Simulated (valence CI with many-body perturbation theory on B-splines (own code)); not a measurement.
# E1 transitions of Ds95+

Calculated by configuration interaction combined with many-body perturbation theory (CI+MBPT): five valence electrons over a frozen Dirac-Fock core [Ne], radial functions for each j: 11 s, 11 p, 10 d, 8 f, 5 g, 2 h, with the one-electron correlation potential Σ1, the two-electron term Σ2, the three-electron term Σ3, Breit, model QED; selected CI, second order for the rest, scaled by the run's own slope (own B-spline code, finite nucleus).

No measured spectrum was set against this ion. As an estimate, large intervals hold to a few tenths of a per cent, small ones and those within an open d or f shell to about a per cent. Among the levels kept, up to 3900 cm⁻¹ of a level comes from second order outside the variational space, and about a tenth of that is noise between levels of different J, which matters for small intervals.

Lines 101 to 150 of 567 in falling wavelength, among levels below 55464 × 10³ cm⁻¹, chosen from the strongest by gf and those to the six lowest levels. Wavelengths and rates use the calculated energies. Electric multipoles are in the length gauge, E1 and E2 with the static RPA response of the core. Weak lines are less certain than strong ones. Lines between different terms over intervals too small for the method are left out, as are lines whose strength nearly cancels. The highest levels of a list are the least certain.

Levels are named by their leading jj configuration (3d3/2^4 stands for four electrons in 3d with j = 3/2), which in mixed levels can hold well under half, so a name can repeat and another be missing. Letters in brackets count levels of one name in rising energy.

```
λ vac (Å)                               Upper                               Lower   A (s⁻¹)  S (a.u.) with core polarisation  S without
    13.60  (3s^2 3p1/2 3d3/2 3d5/2) J=5/2 [a]  (3s^2 3p1/2 3p3/2 3d3/2) J=5/2 [a]  7.63e+11                         5.69e-03   5.74e-03
    13.60      (3s 3p1/2^2 3d3/2 3d5/2) J=1/2  (3s 3p1/2^2 3p3/2 3d3/2) J=1/2 [b]  1.84e+12                         4.57e-03   4.61e-03
    13.59  (3s^2 3p1/2 3p3/2 3d5/2) J=3/2 [b]          (3s^2 3p1/2 3p3/2^2) J=1/2  2.80e+12                         1.39e-02   1.40e-02
    13.59  (3s^2 3p1/2 3d3/2 3d5/2) J=3/2 [b]  (3s^2 3p1/2 3p3/2 3d3/2) J=3/2 [c]  7.03e+11                         3.48e-03   3.51e-03
    13.57  (3s^2 3p1/2 3d3/2 3d5/2) J=7/2 [a]  (3s^2 3p1/2 3p3/2 3d3/2) J=5/2 [a]  2.34e+12                         2.31e-02   2.33e-02
    13.57  (3s 3p1/2^2 3p3/2 3d5/2) J=3/2 [b]  (3s^2 3p1/2 3p3/2 3d3/2) J=1/2 [b]  1.23e+12                         6.09e-03   6.14e-03
    13.56  (3s^2 3p1/2 3d3/2 3d5/2) J=5/2 [b]  (3s^2 3p1/2 3p3/2 3d3/2) J=3/2 [b]  2.44e+12                         1.80e-02   1.81e-02
    13.55  (3s 3p1/2 3p3/2^2 3d5/2) J=1/2 [c]            (3s 3p1/2 3p3/2^3) J=1/2  1.91e+12                         4.69e-03   4.73e-03
    13.55      (3s^2 3p1/2 3p3/2 3d5/2) J=1/2          (3s^2 3p1/2 3p3/2^2) J=1/2  3.35e+12                         8.22e-03   8.29e-03
    13.54      (3s^2 3p1/2 3d3/2 3d5/2) J=9/2      (3s^2 3p1/2 3p3/2 3d3/2) J=7/2  2.91e+12                         3.57e-02   3.60e-02
    13.54  (3s 3p1/2^2 3d3/2 3d5/2) J=7/2 [b]          (3s^2 3p1/2 3d3/2^2) J=5/2  1.02e+12                         1.00e-02   1.01e-02
    13.53  (3s^2 3p1/2 3p3/2 3d5/2) J=5/2 [b]          (3s^2 3p1/2 3p3/2^2) J=5/2  9.12e+11                         6.69e-03   6.74e-03
    13.53  (3s 3p1/2^2 3d3/2 3d5/2) J=7/2 [a]  (3s 3p1/2^2 3p3/2 3d3/2) J=5/2 [a]  2.30e+12                         2.25e-02   2.27e-02
    13.52  (3s^2 3p1/2 3d3/2 3d5/2) J=3/2 [a]  (3s^2 3p1/2 3p3/2 3d3/2) J=3/2 [b]  1.47e+12                         7.18e-03   7.23e-03
    13.51          (3s 3p1/2^2 3d5/2^2) J=5/2  (3s 3p1/2^2 3p3/2 3d5/2) J=3/2 [a]  6.17e+11                         4.51e-03   4.54e-03
    13.51  (3s^2 3p3/2 3d3/2 3d5/2) J=3/2 [c]      (3s^2 3p3/2^2 3d3/2) J=3/2 [b]  1.19e+12                         5.79e-03   5.83e-03
    13.49          (3s 3p1/2^2 3d5/2^2) J=7/2  (3s 3p1/2^2 3p3/2 3d5/2) J=7/2 [b]  1.24e+12                         1.21e-02   1.22e-02
    13.49  (3s^2 3p3/2 3d3/2 3d5/2) J=1/2 [b]      (3s^2 3p3/2^2 3d3/2) J=3/2 [b]  2.61e+12                         6.33e-03   6.38e-03
    13.49  (3s 3p1/2^2 3d3/2 3d5/2) J=5/2 [a]  (3s 3p1/2^2 3p3/2 3d3/2) J=3/2 [a]  2.31e+12                         1.68e-02   1.69e-02
    13.48      (3s 3p1/2^2 3p3/2 3d5/2) J=1/2  (3s^2 3p1/2 3p3/2 3d3/2) J=1/2 [a]  2.50e+12                         6.05e-03   6.10e-03
    13.47  (3s^2 3p1/2 3d3/2 3d5/2) J=3/2 [b]  (3s^2 3p1/2 3p3/2 3d3/2) J=1/2 [c]  2.16e+12                         1.04e-02   1.05e-02
    13.46  (3s 3p1/2^2 3p3/2 3d5/2) J=7/2 [a]          (3s 3p1/2^2 3p3/2^2) J=5/2  3.08e+12                         2.97e-02   2.99e-02
    13.46  (3s 3p1/2 3p3/2^2 3d5/2) J=3/2 [d]        (3s 3p1/2 3p3/2^3) J=3/2 [b]  3.31e+12                         1.59e-02   1.61e-02
    13.45  (3s 3p1/2 3p3/2^2 3d5/2) J=3/2 [a]        (3s 3p1/2 3p3/2^3) J=3/2 [a]  2.68e+12                         1.29e-02   1.30e-02
    13.45  (3s^2 3p3/2 3d3/2 3d5/2) J=3/2 [b]          (3s^2 3p3/2^2 3d3/2) J=1/2  7.08e+11                         3.40e-03   3.42e-03
    13.44  (3s 3p1/2^2 3p3/2 3d5/2) J=3/2 [b]  (3s^2 3p1/2 3p3/2 3d3/2) J=1/2 [a]  1.25e+12                         5.99e-03   6.04e-03
    13.44  (3s^2 3p1/2 3d3/2 3d5/2) J=5/2 [a]  (3s^2 3p1/2 3p3/2 3d3/2) J=3/2 [a]  2.75e+12                         1.98e-02   1.99e-02
    13.43  (3s 3p1/2 3p3/2^2 3d5/2) J=5/2 [d]            (3s 3p1/2 3p3/2^3) J=5/2  2.96e+12                         2.13e-02   2.15e-02
    13.43  (3s 3p1/2 3p3/2^2 3d5/2) J=5/2 [b]        (3s 3p1/2 3p3/2^3) J=3/2 [a]  2.76e+12                         1.98e-02   2.00e-02
    13.43  (3s 3p1/2^2 3d3/2 3d5/2) J=3/2 [b]  (3s 3p1/2^2 3p3/2 3d3/2) J=3/2 [b]  1.43e+12                         6.82e-03   6.88e-03
    13.42  (3s^2 3p3/2 3d3/2 3d5/2) J=5/2 [d]      (3s^2 3p3/2^2 3d3/2) J=3/2 [b]  2.58e+12                         1.85e-02   1.86e-02
    13.42  (3s^2 3p1/2 3p3/2 3d5/2) J=7/2 [b]          (3s^2 3p1/2 3p3/2^2) J=5/2  4.82e+12                         4.60e-02   4.64e-02
    13.41      (3s 3p1/2^2 3d3/2 3d5/2) J=9/2      (3s 3p1/2^2 3p3/2 3d3/2) J=7/2  2.86e+12                         3.40e-02   3.42e-02
    13.41          (3s^2 3p3/2^2 3d5/2) J=3/2                (3s^2 3p3/2^3) J=3/2  4.59e+12                         2.18e-02   2.20e-02
    13.39          (3s 3p1/2^2 3d5/2^2) J=5/2  (3s 3p1/2^2 3p3/2 3d5/2) J=7/2 [a]  5.58e+11                         3.97e-03   4.00e-03
    13.39  (3s 3p1/2^2 3d3/2 3d5/2) J=3/2 [a]  (3s 3p1/2^2 3p3/2 3d3/2) J=1/2 [a]  2.09e+12                         9.88e-03   9.96e-03
    13.39      (3s^2 3p1/2 3d3/2 3d5/2) J=1/2  (3s^2 3p1/2 3p3/2 3d3/2) J=1/2 [b]  2.34e+12                         5.55e-03   5.59e-03
    13.38  (3s^2 3p3/2 3d3/2 3d5/2) J=5/2 [c]      (3s^2 3p3/2^2 3d3/2) J=3/2 [a]  3.66e+12                         2.60e-02   2.62e-02
    13.37  (3s^2 3p1/2 3d3/2 3d5/2) J=5/2 [b]  (3s^2 3p1/2 3p3/2 3d3/2) J=5/2 [a]  5.88e+11                         4.17e-03   4.20e-03
    13.37  (3s 3p1/2 3p3/2^2 3d5/2) J=7/2 [d]            (3s 3p1/2 3p3/2^3) J=5/2  1.11e+12                         1.05e-02   1.06e-02
    13.37  (3s 3p1/2 3p3/2^2 3d5/2) J=3/2 [d]            (3s 3p1/2 3p3/2^3) J=1/2  9.52e+11                         4.49e-03   4.53e-03
    13.37          (3s^2 3p1/2 3d5/2^2) J=1/2      (3s^2 3p1/2 3p3/2 3d5/2) J=1/2  2.04e+12                         4.82e-03   4.85e-03
    13.34  (3s 3p1/2 3p3/2^2 3d5/2) J=5/2 [f]        (3s 3p1/2 3p3/2^3) J=3/2 [b]  4.61e+12                         3.24e-02   3.27e-02
    13.33  (3s 3p1/2 3p3/2^2 3d5/2) J=7/2 [e]            (3s 3p1/2 3p3/2^3) J=5/2  4.01e+12                         3.75e-02   3.77e-02
    13.33          (3s^2 3p1/2 3d5/2^2) J=9/2      (3s^2 3p1/2 3p3/2 3d5/2) J=9/2  1.53e+12                         1.79e-02   1.81e-02
    13.32          (3s^2 3p1/2 3d5/2^2) J=1/2  (3s^2 3p1/2 3p3/2 3d5/2) J=3/2 [b]  4.84e+12                         1.13e-02   1.14e-02
    13.31          (3s 3p1/2^2 3d5/2^2) J=1/2  (3s 3p1/2^2 3p3/2 3d5/2) J=3/2 [b]  3.38e+12                         7.88e-03   7.94e-03
    13.31          (3s^2 3p1/2 3d5/2^2) J=3/2  (3s^2 3p1/2 3p3/2 3d5/2) J=5/2 [a]  8.07e+11                         3.76e-03   3.79e-03
    13.31  (3s^2 3p3/2 3d3/2 3d5/2) J=3/2 [c]          (3s^2 3p3/2^2 3d3/2) J=1/2  3.17e+12                         1.48e-02   1.49e-02
    13.31  (3s^2 3p3/2 3d3/2 3d5/2) J=7/2 [c]          (3s^2 3p3/2^2 3d3/2) J=5/2  4.42e+12                         4.11e-02   4.14e-02
```

The calculation behind this took 2.6 min (wall time) on one thread of Arm Neoverse V2. The host was shared with other jobs.
